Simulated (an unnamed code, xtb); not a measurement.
One start, two levels: ethylmethylamine (intended: SMILES CCNC), torsions set: C1-C2-N3-C4 = 90 deg, C2-N3-C4-H11 = 0 deg.

```xyz
13

C      0.1552    -1.3468     0.7850
C      0.3571    -0.6637    -0.5600
N     -0.6204     0.3941    -0.7433
C     -0.1672     1.6754    -0.2483
H     -0.8579    -1.7338     0.8538
H      0.8578    -2.1674     0.9001
H      0.3099    -0.6406     1.5988
H      1.3957    -0.2897    -0.6363
H      0.2072    -1.3871    -1.3687
H     -1.4856     0.1337    -0.2757
H      0.8339     1.5642     0.1646
H     -0.8380     1.9976     0.5490
H     -0.1479     2.4642    -1.0189
```
Charge 0, spin multiplicity 1.

With GFN2-xTB in xtb the first stationary point (minimum) lies 22.08 kJ/mol below the start; the intended bonds are there; point group C1.

Q: What does PBE0-D3(BJ)/def2-TZVP, restricted (unnamed code) give from the same start?

A: The same connectivity: the first stationary point (minimum) lies 23.97 kJ/mol below the start; the intended bonds are there; point group C1.
Distances (Å): C1–C2 1.524, C1–H5 1.094, C1–H6 1.093, C1–H7 1.092, C2–N3 1.450, C2–H8 1.096, C2–H9 1.095, N3–C4 1.446, N3–H10 1.012, C4–H11 1.101, C4–H12 1.092, C4–H13 1.094; angles (°): C2–C1–H5 110.8, C2–C1–H6 110.7, C2–C1–H7 111.9, H5–C1–H6 107.7, H5–C1–H7 107.9, H6–C1–H7 107.5, C1–C2–N3 116.4, C1–C2–H8 109.5, C1–C2–H9 109.3, N3–C2–H8 107.4, N3–C2–H9 107.6, H8–C2–H9 106.1, C2–N3–C4 114.8, C2–N3–H10 109.9 (the first ones only). PBE0-D3(BJ): Another start of this set ends 4.97 kJ/mol lower at this level (same bonds; that end against this one: another conformation, C–C–N–C torsions 177° against 64°; C1). Bonds are judged by distance (1.2 times the sum of covalent radii, 1.32 for bridging hydrogen, 1.5 where pieces are held stiffly; atoms across a flat four-ring of two O, N, S or halogen bridges, and doubly bridged s-block atoms, are not joined).
